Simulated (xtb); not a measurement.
xtb input (GFN1-xTB) for a single point on triplet CuF, an excited state (the ground state is a closed-shell singlet):

```bash
xtb mol.xyz --gfn 1 --sp --chrg 0 --uhf 2
```
mol.xyz:
```
2

Cu    -0.00000000    -0.00000000    -0.41803296
F      0.00000000     0.00000000     1.34699509
```

Output:

```
-----------------------------------------------------------
     |                   =====================                   |
     |                           x T B                           |
     |                   =====================                   |
     |                         S. Grimme                         |
     |          Mulliken Center for Theoretical Chemistry        |
     |                    University of Bonn                     |
      -----------------------------------------------------------

   xtb is free software: you can redistribute it and/or modify it under
   the terms of the GNU Lesser General Public License as published by
   the Free Software Foundation, either version 3 of the License, or
   (at your option) any later version.

   xtb is distributed in the hope that it will be useful,
   but WITHOUT ANY WARRANTY; without even the implied warranty of
   MERCHANTABILITY or FITNESS FOR A PARTICULAR PURPOSE.  See the
   GNU Lesser General Public License for more details.

   Cite this work as:
   * C. Bannwarth, E. Caldeweyher, S. Ehlert, A. Hansen, P. Pracht,
     J. Seibert, S. Spicher, S. Grimme, WIREs Comput. Mol. Sci., 2020, 11,
     e01493. DOI: 10.1002/wcms.1493

   for GFN2-xTB:
   * C. Bannwarth, S. Ehlert and S. Grimme., J. Chem. Theory Comput., 2019,
     15, 1652-1671. DOI: 10.1021/acs.jctc.8b01176
   for GFN1-xTB:
   * S. Grimme, C. Bannwarth, P. Shushkov, J. Chem. Theory Comput., 2017,
     13, 1989-2009. DOI: 10.1021/acs.jctc.7b00118
   for GFN0-xTB:
   * P. Pracht, E. Caldeweyher, S. Ehlert, S. Grimme, ChemRxiv, 2019, preprint.
     DOI: 10.26434/chemrxiv.8326202.v1
   for GFN-FF:
   * S. Spicher and S. Grimme, Angew. Chem. Int. Ed., 2020, 59, 15665-15673.
     DOI: 10.1002/anie.202004239

   for ALPB and GBSA implicit solvation:
   * S. Ehlert, M. Stahn, S. Spicher, S. Grimme, J. Chem. Theory Comput.,
     2021, 17, 4250-4261. DOI: 10.1021/acs.jctc.1c00471

   for ddCOSMO and CPCM-X implicit solvation:
   * M. Stahn, S. Ehlert, S. Grimme, J. Phys. Chem. A,
     2023, XX, XXXX-XXXX. DOI: 10.1021/acs.jpca.3c04382

   for DFT-D4:
   * E. Caldeweyher, C. Bannwarth and S. Grimme, J. Chem. Phys., 2017,
     147, 034112. DOI: 10.1063/1.4993215
   * E. Caldeweyher, S. Ehlert, A. Hansen, H. Neugebauer, S. Spicher,
     C. Bannwarth and S. Grimme, J. Chem. Phys., 2019, 150, 154122.
     DOI: 10.1063/1.5090222
   * E. Caldeweyher, J.-M. Mewes, S. Ehlert and S. Grimme, Phys. Chem. Chem. Phys.
     2020, 22, 8499-8512. DOI: 10.1039/D0CP00502A

   for sTDA-xTB:
   * S. Grimme and C. Bannwarth, J. Chem. Phys., 2016, 145, 054103.
     DOI: 10.1063/1.4959605

   in the mass-spec context:
   * V. Asgeirsson, C. Bauer and S. Grimme, Chem. Sci., 2017, 8, 4879.
     DOI: 10.1039/c7sc00601b
   * J. Koopman and S. Grimme, ACS Omega 2019, 4, 12, 15120-15133.
     DOI: 10.1021/acsomega.9b02011

   for metadynamics refer to:
   * S. Grimme, J. Chem. Theory Comput., 2019, 155, 2847-2862
     DOI: 10.1021/acs.jctc.9b00143

   for SPH calculations refer to:
   * S. Spicher and S. Grimme, J. Chem. Theory Comput., 2021, 17, 1701-1714
     DOI: 10.1021/acs.jctc.0c01306

   for ONIOM refer to:
   * C. Plett, A. Katbashev, S. Ehlert, S. Grimme, M. Bursch,
     Phys. Chem. Chem. Phys., 2023, 25, 17860-17868. DOI: 10.1039/D3CP02178E

   for DIPRO refer to:
   * J. Kohn, N. Gildemeister, S. Grimme, D. Fazzi, A. Hansen,
     J. Chem. Phys., 2023, just accepted.

   for PTB refer to:
   * S. Grimme, M. Mueller, A. Hansen, J. Chem. Phys., 2023, 158, 124111.
     DOI: 10.1063/5.0137838

   with help from (in alphabetical order)
   P. Atkinson, C. Bannwarth, F. Bohle, G. Brandenburg, E. Caldeweyher
   M. Checinski, S. Dohm, S. Ehlert, S. Ehrlich, I. Gerasimov, C. Hölzer
   A. Katbashev, J. Kohn, J. Koopman, C. Lavigne, S. Lehtola, F. März, M. Müller,
   F. Musil, H. Neugebauer, J. Pisarek, C. Plett, P. Pracht, F. Pultar,
   J. Seibert, P. Shushkov, S. Spicher, M. Stahn, M. Steiner, T. Strunk,
   J. Stückrath, T. Rose, and J. Unsleber

   ID    Z sym.   atoms
    1   29 Cu     1
    2    9 F      2

           -------------------------------------------------
          |                Calculation Setup                |
           -------------------------------------------------

           -------------------------------------------------
          |                 G F N 1 - x T B                 |
           -------------------------------------------------

        Reference                      10.1021/acs.jctc.7b00118
      * Hamiltonian:
        H0-scaling (s, p, d)           1.850000    2.250000    2.000000
        zeta-weighting                 0.000000
      * Dispersion:
        s8                             2.400000
        a1                             0.630000
        a2                             5.000000
        s9                             0.000000
      * Repulsion:
        kExp                           1.500000
        rExp                           1.000000
      * Coulomb:
        alpha                          2.000000
        third order                    atomic
        anisotropic                    false
      * Halogen bond correction:
        rad-scale                      1.300000
        damping                        0.440000

          ...................................................
          :                      SETUP                      :
          :.................................................:
          :  # basis functions                  14          :
          :  # atomic orbitals                  13          :
          :  # shells                            5          :
          :  # electrons                        18          :
          :  # halogen bonds                     0          :
          :  max. iterations                   250          :
          :  Hamiltonian                  GFN1-xTB          :
          :  restarted?                      false          :
          :  GBSA solvation                  false          :
          :  PC potential                    false          :
          :  electronic temp.          300.0000000     K    :
          :  accuracy                    1.0000000          :
          :  -> integral cutoff          0.2500000E+02      :
          :  -> integral neglect         0.1000000E-07      :
          :  -> SCF convergence          0.1000000E-05 Eh   :
          :  -> wf. convergence          0.2000000E-04 e    :
          :  Broyden damping             0.4000000          :
          :  net charge                          0          :
          :  unpaired electrons                  2          :
          ...................................................

 iter      E             dE          RMSdq      gap      omega  full diag
   1     -9.5048339 -0.950483E+01  0.881E+00    3.72       0.0  T
   2     -9.5069522 -0.211823E-02  0.535E+00    3.71       1.0  T
   3     -9.5068945  0.576840E-04  0.263E-01    3.71       1.0  T
   4     -9.5069782 -0.837422E-04  0.915E-03    3.71       7.7  T
   5     -9.5069783 -0.994881E-07  0.625E-03    3.71      11.3  T
   6     -9.5069784 -0.411277E-07  0.114E-04    3.71     621.5  T
   7     -9.5069784 -0.185363E-10  0.406E-07    3.71  100000.0  T

   *** convergence criteria satisfied after 7 iterations ***

         #    Occupation            Energy/Eh            Energy/eV
      -------------------------------------------------------------
         1        2.0000           -0.7540167             -20.5178
       ...           ...                  ...                  ...
         4        2.0000           -0.4718896             -12.8408
         5        2.0000           -0.4220450             -11.4844
         6        2.0000           -0.4220450             -11.4844
         7        1.9975           -0.4165821             -11.3358
         8        1.9975           -0.4165821             -11.3358
         9        1.0050           -0.4058625             -11.0441
        10        1.0000           -0.2919538              -7.9445 (HOMO)
        11                         -0.1555666              -4.2332 (LUMO)
        12                         -0.1555666              -4.2332
        13                          0.0909914               2.4760
      -------------------------------------------------------------
                  HL-Gap            0.1363872 Eh            3.7113 eV
             Fermi-level           -0.3173253 Eh           -8.6349 eV

 transition dipole moment (au) for excitation:           9          10
     X       Y       Z
   0.0000   0.0000   0.0714  total (au/Debye):    0.071   0.181
 dE (eV)             :    3.100
 oscillator strength :  0.54730E-03

 SCC (total)                   0 d,  0 h,  0 min,  0.003 sec
 SCC setup                      ...        0 min,  0.000 sec (  3.324%)
 Dispersion                     ...        0 min,  0.000 sec (  1.670%)
 classical contributions        ...        0 min,  0.000 sec (  1.000%)
 integral evaluation            ...        0 min,  0.001 sec ( 20.531%)
 iterations                     ...        0 min,  0.001 sec ( 33.635%)
 molecular gradient             ...        0 min,  0.000 sec ( 13.564%)
 printout                       ...        0 min,  0.001 sec ( 25.014%)

         :::::::::::::::::::::::::::::::::::::::::::::::::::::
         ::                     SUMMARY                     ::
         :::::::::::::::::::::::::::::::::::::::::::::::::::::
         :: total energy              -9.505550493117 Eh    ::
         :: gradient norm              0.000359179536 Eh/a0 ::
         :: HOMO-LUMO gap              3.711284058968 eV    ::
         ::.................................................::
         :: SCC energy                -9.506978359679 Eh    ::
         :: -> electrostatic           0.040751548377 Eh    ::
         :: repulsion energy           0.001559251081 Eh    ::
         :: dispersion energy         -0.000131384519 Eh    ::
         :: halogen bond corr.         0.000000000000 Eh    ::
         :: add. restraining           0.000000000000 Eh    ::
         :: total charge               0.000000000000 e     ::
         :::::::::::::::::::::::::::::::::::::::::::::::::::::

           -------------------------------------------------
          |                Property Printout                |
           -------------------------------------------------

    * Orbital Energies and Occupations

         #    Occupation            Energy/Eh            Energy/eV
      -------------------------------------------------------------
         1        2.0000           -0.7540167             -20.5178
         2        2.0000           -0.4815125             -13.1026
         3        2.0000           -0.4718896             -12.8408
         4        2.0000           -0.4718896             -12.8408
         5        2.0000           -0.4220450             -11.4844
         6        2.0000           -0.4220450             -11.4844
         7        1.9975           -0.4165821             -11.3358
         8        1.9975           -0.4165821             -11.3358
         9        1.0050           -0.4058625             -11.0441
        10        1.0000           -0.2919538              -7.9445 (HOMO)
        11                         -0.1555666              -4.2332 (LUMO)
        12                         -0.1555666              -4.2332
        13                          0.0909914               2.4760
      -------------------------------------------------------------
                  HL-Gap            0.1363872 Eh            3.7113 eV
             Fermi-level           -0.3173253 Eh           -8.6349 eV

  Mulliken/CM5 charges         n(s)   n(p)   n(d)
     1Cu    0.42400  0.49606   0.961  0.472  9.143
     2F    -0.42400 -0.49606   1.817  5.607  0.000

Wiberg/Mayer (AO) data.
largest (>0.10) Wiberg bond orders for each atom
Note: The following floating-point exceptions are signalling: IEEE_DENORMAL
normal termination of xtb

 ---------------------------------------------------------------------------
     #   Z sym  total        # sym  WBO       # sym  WBO       # sym  WBO
 ---------------------------------------------------------------------------
     1  29 Cu   0.994 --     2 F    0.994
     2   9 F    0.994 --     1 Cu   0.994
 ---------------------------------------------------------------------------

Topologies differ in total number of bonds
Writing topology from bond orders to xtbtopo.mol

 dipole moment from electron density (au)
     X       Y       Z
   0.0000  -0.0000  -0.9172  total (Debye):    2.331

           -------------------------------------------------
          | TOTAL ENERGY               -9.505550493117 Eh   |
          | GRADIENT NORM               0.000359179536 Eh/α |
          | HOMO-LUMO GAP               3.711284058968 eV   |
           -------------------------------------------------

------------------------------------------------------------------------
------------------------------------------------------------------------
 total:
 SCF:
```
